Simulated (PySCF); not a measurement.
## Oscillator strengths, rates and cross-sections

ZnMeEt, C3H8Zn (singlet state).
Cartesian coordinates in Å at the PBE0-D3(BJ)/def2-SVP level; atoms count from 1:
```xyz
12
C3H8Zn angstrom
Zn    -0.262   -0.390    0.709
C     -0.269   -0.420    2.658
H     -0.741    0.487    3.073
H      0.755   -0.471    3.064
H     -0.824   -1.288    3.050
C     -0.249   -0.362   -1.249
C      0.556    0.772   -1.884
H     -1.299   -0.316   -1.594
H      0.126   -1.338   -1.606
H      0.525    0.741   -2.987
H      0.180    1.765   -1.585
H      1.619    0.738   -1.597
```

Computed, not measured: TDDFT PBE0/def2-SVPD, vertical, gas phase, core orbitals frozen in the response (PySCF).

For one non-degenerate pair of states in vacuum, A = 0.6670 f ν̃² s⁻¹ with ν̃ in cm⁻¹, τ = 1/A, |μ|² = 3f / (2ΔE) in atomic units, and the integrated cross-section is ∫σ dE = 109.76 f Mb·eV.

Only emission to the ground state at the vertical energy is counted.

Energies and rates of the computed singlets with f of 0.002 or more:

| state | ν̃ (cm⁻¹) | A (s⁻¹) |
| --- | --- | --- |
| S3 | 49210 | 3.92×10⁸ |
| S4 | 56390 | 8.56×10⁷ |
| S5 | 60060 | 2.04×10⁸ |
| S6 | 61010 | 2.30×10⁸ |
| S7 | 61230 | 4.73×10⁷ |
| S8 | 63750 | 2.49×10⁸ |
| S9 | 64880 | 1.13×10⁷ |
| S10 | 66380 | 7.23×10⁶ |
| S11 | 66620 | 3.90×10⁷ |
| S12 | 66810 | 8.04×10⁷ |
| S13 | 67570 | 7.40×10⁶ |
| S14 | 70520 | 1.69×10⁷ |
| S15 | 71330 | 2.18×10⁸ |

**Question.** Go back from the rates to the oscillator strengths and transition dipoles.

**Answer.** f = A / (0.6670 ν̃²), and |μ| follows from f:

```csv
state,f,|μ| (D),τ,"main configurations (H = HOMO, L = LUMO)"
S3,0.243,3.24,2.5 ns,H→L+2 (95%)
S4,0.040,1.23,12 ns,H→L+3 (91%)
S5,0.085,1.73,4.9 ns,H-1→L (94%)
S6,0.093,1.80,4.3 ns,H-1→L+1 (94%)
S7,0.019,0.81,21 ns,H-1→L+2 (85%)
S8,0.092,1.75,4 ns,H→L+4 (88%)
S9,0.0040,0.36,88 ns,H-2→L (97%)
S10,0.0025,0.28,140 ns,"H→L+5 (53%), H-2→L+1 (40%)"
S11,0.013,0.65,26 ns,"H→L+6 (85%), H-2→L+2 (9%)"
S12,0.027,0.93,12 ns,"H-2→L+1 (55%), H→L+5 (37%)"
S13,0.0024,0.28,140 ns,"H-2→L+2 (85%), H→L+6 (10%)"
S14,0.0051,0.39,59 ns,"H→L+7 (46%), H-1→L+3 (42%)"
S15,0.064,1.38,4.6 ns,"H-3→L (82%), H→L+7 (12%)"
```

**Question.** Which computed singlets stay under f = 0.002?

**Answer.** S1 (5.47 eV, f 0.0011) and S2 (5.55 eV, f 0.0006).

**Question.** Suppose S3 emitted 0.3 eV lower with the same transition dipole. How would A change?

**Answer.** At fixed |μ|, A goes as the cube of the energy: (5.80/6.10)³ = 0.86, which makes τ about 3 ns.

**Question.** What is the integrated cross-section of all computed states together?

**Answer.** Σf = 0.692 over S1 to S15, so 109.76 × Σf ≈ 75.9 Mb·eV.

From S15 up the states lie above the vertical ionisation energy of 8.76 eV (ΔSCF), that is within the continuum, which a finite basis only mimics.

Run time: the TDDFT PBE0/def2-SVPD run behind this (12 atoms in its input) took 47 s of wall time on one thread of Intel Xeon Platinum 8259CL, with a peak memory of 0.74 GiB. The host was shared, so the time is rough.
